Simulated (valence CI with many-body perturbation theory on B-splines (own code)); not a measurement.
**Rf⁷²⁺: electric-dipole lines**

Method: relativistic CI+MBPT: four valence electrons over a frozen Dirac-Fock core [Ar] 3d10, radial functions for each j: 11 s, 11 p, 9 d, 7 f, 5 g, 2 h, 1 i, with the one-electron correlation potential Σ1 (screened to all orders), the two-electron term Σ2, the three-electron term Σ3, Breit, model QED; selected single and double excitations, second order for the rest (own B-spline code, finite nucleus).

No measured spectrum was set against this ion. As an estimate, large intervals hold to a few tenths of a per cent, small ones and those within an open d or f shell to about a per cent.

Lines 1 to 50 of 250 in falling wavelength, among levels below 138.25 Ry, chosen from the strongest by gf and those to the six lowest levels. Wavelengths and rates use the calculated energies. Electric multipoles are in the length gauge, E1 and E2 with the static RPA response of the core. Weak lines are less certain than strong ones. Lines between different terms over intervals too small for the method are left out, as are lines whose strength nearly cancels. The highest levels of a list are the least certain.

Levels are named by their leading jj configuration (3d3/2^4 stands for four electrons in 3d with j = 3/2), which in mixed levels can hold well under half, so a name can repeat and another be missing. Letters in brackets count levels of one name in rising energy.

| λ vac (Å) | Upper | Lower | A (s⁻¹) | S (a.u.) |
| --- | --- | --- | --- | --- |
| 82.05 | (4s 4p1/2 4p3/2 4d3/2) J=3 [a] | (4s^2 4p3/2 4d3/2) J=2 | 1.20e+10 | 2.29e-02 |
| 77.47 | (4s 4p1/2 4p3/2 4d5/2) J=4 [a] | (4s^2 4p3/2 4d5/2) J=4 | 8.67e+09 | 1.79e-02 |
| 76.23 | (4s 4p1/2^2 4d3/2) J=2 | (4s^2 4p1/2 4d3/2) J=1 | 2.79e+10 | 3.05e-02 |
| 75.96 | (4s 4p1/2 4p3/2 4d3/2) J=4 | (4s^2 4p3/2 4d3/2) J=3 | 3.14e+10 | 6.11e-02 |
| 72.78 | (4s 4p1/2 4p3/2 4d5/2) J=4 [b] | (4s^2 4p3/2 4d5/2) J=3 | 1.32e+10 | 2.26e-02 |
| 70.22 | (4s 4p1/2 4p3/2 4d3/2) J=2 [b] | (4s^2 4p3/2 4d3/2) J=2 | 3.26e+10 | 2.78e-02 |
| 70.07 | (4s 4p1/2 4p3/2 4d5/2) J=5 | (4s^2 4p3/2 4d5/2) J=4 | 4.30e+10 | 8.04e-02 |
| 70.03 | (4s 4p1/2 4p3/2 4d5/2) J=3 [a] | (4s^2 4p3/2 4d5/2) J=2 | 1.47e+10 | 1.75e-02 |
| 69.20 | (4s 4p1/2^2 4p3/2) J=2 | (4s^2 4p1/2 4p3/2) J=2 | 3.71e+10 | 3.04e-02 |
| 68.78 | (4s 4p1/2 4p3/2^2) J=3 | (4s^2 4p3/2^2) J=2 | 4.26e+10 | 4.79e-02 |
| 68.77 | (4s 4p1/2 4p3/2 4d5/2) J=4 [c] | (4s^2 4p3/2 4d5/2) J=3 | 3.17e+10 | 4.58e-02 |
| 68.69 | (4s 4p1/2^2 4f5/2) J=3 | (4s^2 4p1/2 4f5/2) J=2 | 5.49e+10 | 6.14e-02 |
| 68.36 | (4s 4p1/2^2 4d5/2) J=3 | (4s^2 4p1/2 4d5/2) J=3 | 3.77e+10 | 4.16e-02 |
| 68.34 | (4s 4p1/2 4p3/2 4d3/2) J=3 [b] | (4s^2 4p3/2 4d3/2) J=2 | 2.16e+10 | 2.38e-02 |
| 68.16 | (4s 4p1/2 4p3/2 4d3/2) J=2 [c] | (4s^2 4p3/2 4d3/2) J=1 | 2.49e+10 | 1.94e-02 |
| 67.82 | (4p1/2^2 4p3/2 4d3/2) J=2 | (4s 4p1/2 4p3/2 4d3/2) J=3 [b] | 3.03e+10 | 2.33e-02 |
| 67.66 | (4s 4p1/2 4p3/2 4d3/2) J=1 [c] | (4s^2 4p3/2 4d3/2) J=1 | 5.23e+10 | 2.40e-02 |
| 67.58 | (4s 4p1/2^2 4d5/2) J=3 | (4s^2 4p1/2 4d5/2) J=2 | 5.19e+10 | 5.53e-02 |
| 67.41 | (4s 4p1/2 4p3/2 4d5/2) J=3 [b] | (4s^2 4p3/2 4d5/2) J=2 | 3.34e+10 | 3.54e-02 |
| 67.24 | (4p1/2^2 4p3/2^2) J=2 | (4s 4p1/2 4p3/2^2) J=2 [b] | 3.62e+10 | 2.71e-02 |
| 67.15 | (4s 4p1/2^2 4f7/2) J=4 | (4s^2 4p1/2 4f7/2) J=4 | 4.27e+10 | 5.75e-02 |
| 67.12 | (4s 4p1/2 4p3/2 4d3/2) J=3 [c] | (4s^2 4p3/2 4d3/2) J=3 | 5.62e+10 | 5.87e-02 |
| 66.93 | (4s 4p1/2^2 4f7/2) J=4 | (4s^2 4p1/2 4f7/2) J=3 | 7.43e+10 | 9.90e-02 |
| 66.78 | (4s 4p1/2^2 4p3/2) J=2 | (4s^2 4p1/2 4p3/2) J=1 | 4.12e+10 | 3.03e-02 |
| 66.65 | (4s 4p1/2 4p3/2 4d5/2) J=1 [c] | (4s^2 4p3/2 4d5/2) J=1 | 5.00e+10 | 2.19e-02 |
| 66.07 | (4p1/2^2 4p3/2 4d3/2) J=2 | (4s 4p1/2 4p3/2 4d3/2) J=2 [b] | 4.53e+10 | 3.22e-02 |
| 66.04 | (4s 4p1/2^2 4d3/2) J=1 | (4s^2 4p1/2 4d3/2) J=2 | 8.35e+10 | 3.56e-02 |
| 65.90 | (4s 4p1/2 4p3/2 4d5/2) J=2 [c] | (4s^2 4p3/2 4d5/2) J=1 | 5.36e+10 | 3.79e-02 |
| 65.57 | (4s 4p1/2^2 4f5/2) J=2 | (4s^2 4p1/2 4f5/2) J=3 | 8.52e+10 | 5.93e-02 |
| 65.28 | (4s 4p1/2 4p3/2 4d5/2) J=2 [b] | (4s^2 4p3/2 4d5/2) J=2 | 4.50e+10 | 3.09e-02 |
| 64.93 | (4s 4p1/2^2 4f7/2) J=3 | (4s^2 4p1/2 4f7/2) J=4 | 8.52e+10 | 8.05e-02 |
| 64.72 | (4s 4p1/2^2 4f7/2) J=3 | (4s^2 4p1/2 4f7/2) J=3 | 2.61e+10 | 2.44e-02 |
| 64.68 | (4s 4p1/2^2 4f5/2) J=3 | (4s^2 4p1/2 4f5/2) J=3 | 5.14e+10 | 4.81e-02 |
| 63.75 | (4s 4p1/2^2 4d5/2) J=2 | (4s^2 4p1/2 4d5/2) J=3 | 9.14e+10 | 5.85e-02 |
| 63.73 | (4s 4p1/2^2 4d3/2) J=2 | (4s^2 4p1/2 4d3/2) J=2 | 6.10e+10 | 3.90e-02 |
| 63.33 | (4s 4p1/2 4p3/2 4d5/2) J=3 [d] | (4s^2 4p3/2 4d5/2) J=3 | 5.36e+10 | 4.70e-02 |
| 63.07 | (4s 4p1/2^2 4d5/2) J=2 | (4s^2 4p1/2 4d5/2) J=2 | 2.52e+10 | 1.56e-02 |
| 62.77 | (4s 4p1/2 4p3/2 4d5/2) J=4 [b] | (4s^2 4p3/2 4d5/2) J=4 | 3.17e+10 | 3.48e-02 |
| 62.44 | (4s 4p1/2 4p3/2 4d5/2) J=2 [d] | (4s^2 4p3/2 4d5/2) J=3 | 7.10e+10 | 4.27e-02 |
| 61.46 | (4s 4p1/2^2 4p3/2) J=1 | (4s^2 4p1/2 4p3/2) J=2 | 1.13e+11 | 3.87e-02 |
| 61.18 | (4s 4p1/2 4p3/2^2) J=1 [a] | (4s^2 4p3/2^2) J=2 | 4.45e+10 | 1.51e-02 |
| 60.94 | (4s 4p1/2 4p3/2^2) J=2 [b] | (4s^2 4p3/2^2) J=2 | 6.63e+10 | 3.70e-02 |
| 60.64 | (4s 4p1/2 4p3/2 4d5/2) J=3 [c] | (4s^2 4p3/2 4d5/2) J=4 | 7.10e+10 | 5.47e-02 |
| 60.03 | (4s 4p1/2 4p3/2^2) J=1 [b] | (4s^2 4p3/2^2) J=2 | 4.46e+10 | 1.43e-02 |
| 59.76 | (4s 4p1/2 4p3/2 4d5/2) J=4 [c] | (4s^2 4p3/2 4d5/2) J=4 | 3.04e+10 | 2.88e-02 |
| 59.73 | (4p1/2^2 4p3/2^2) J=2 | (4s 4p1/2 4p3/2^2) J=3 | 1.31e+11 | 6.86e-02 |
| 59.71 | (4s 4p1/2 4p3/2 4d3/2) J=1 [d] | (4s^2 4p3/2 4d3/2) J=2 | 5.46e+10 | 1.72e-02 |
| 59.54 | (4s 4p1/2 4p3/2 4d3/2) J=2 [d] | (4s^2 4p3/2 4d3/2) J=3 | 7.96e+10 | 4.14e-02 |
| 59.54 | (4s 4p1/2^2 4p3/2) J=1 | (4s^2 4p1/2 4p3/2) J=1 | 3.38e+10 | 1.06e-02 |
| 58.18 | (4p1/2^2 4p3/2 4d3/2) J=2 | (4s 4p1/2 4p3/2 4d3/2) J=3 [a] | 1.02e+11 | 4.94e-02 |

Cost: the run behind this took 3.1 min of wall time on one thread of Arm Neoverse V2. The host was shared with other jobs.
